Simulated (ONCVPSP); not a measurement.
## Pseudopotentials across the periodic table

Generated with ld1.x 7.5 (TM, RRKJ, ultrasoft, PAW), atompaw 4.2 or ONCVPSP 4.0.1. The cutoff is in Ry: for ld1.x and atompaw files where the sum of valence levels is converged to 10 mRy in a Bessel basis, for ONCV files where the hardest occupied wave has 1 mHa per electron of residual kinetic energy. The error is the largest all-electron minus pseudo excitation energy over each file’s own test configurations (ionisations up to +4, promotions, holes and added fractions of an electron), all of which were solved. The labels leave out finer settings (local radius, basis sizes, second energies), which also bear on the numbers. Spin-polarised tests are not counted. The rows are a selection from randomly drawn settings: files with unsolved tests, undetermined cutoffs or missed reference levels are left out.

A true bound ghost makes a file unfit for plane-wave use even where its test errors are small: the radial tests pick states by their node count and pass the ghost by.

| element | potential | cutoff (Ry) | largest error (meV) | bound ghosts |
| --- | --- | --- | --- | --- |
| Al | ONCV, PBE, scalar-relativistic, rc 2.00/1.95/2.05 (spd), local smoothed, core correction no, reference 3s1 3p2, qcut 3.1/3.5/4.8, projectors 1/2/1 | 10 | +10 | none |
| Ag | ONCV, LDA (Perdew-Zunger), scalar-relativistic, rc 1.35/1.60/2.00 (spd), local smoothed, core correction yes, reference 4s2 4p6 4d10 5s1, qcut 7/8.6/7.8, projectors 2/2/2 | 46 | +43 | none |
| Lu | ONCV, PBE, scalar-relativistic, rc 1.75/1.30/1.05/1.10 (spdf), local smoothed, core correction no, reference 4d10 4f13 5s2 5p6 5d2 6s2, qcut 6.8/7.4/17.9/13.2, projectors 2/1/2/1 | 274 | +142 | s |
| Po | ONCV, PBE, scalar-relativistic, rc 1.90/2.00 (sp), local s, core correction no, reference 6s2 6p4, qcut 2.7/4, projectors 0/2 | 112 | -26 | none |
| Es | ONCV, revPBE, scalar-relativistic, rc 2.40/2.55/2.00/1.15 (spdf), local smoothed, core correction no, reference 5f11 6s2 6p6 7s1.5, qcut 4.7/5.7/5.3/15.4, projectors 2/2/2/1 | 167 | -9.8 | s, p, d |

(1) Fill in the row for Mn: ONCV, PBEsol, fully relativistic, rc 1.65/1.10/1.50 (spd), local smoothed, core correction no, reference 3s2 3p6 3d5 4s1, qcut 9/14.9/8.9, projectors 2/3/2.

Results:

(1) cutoff 100 Ry, largest error +47 meV, bound ghosts: none.

Run times: 6 timed runs behind this needed 2.9 to 6.3 s of wall time each (median 5.3 s), on one thread (processor not recorded).
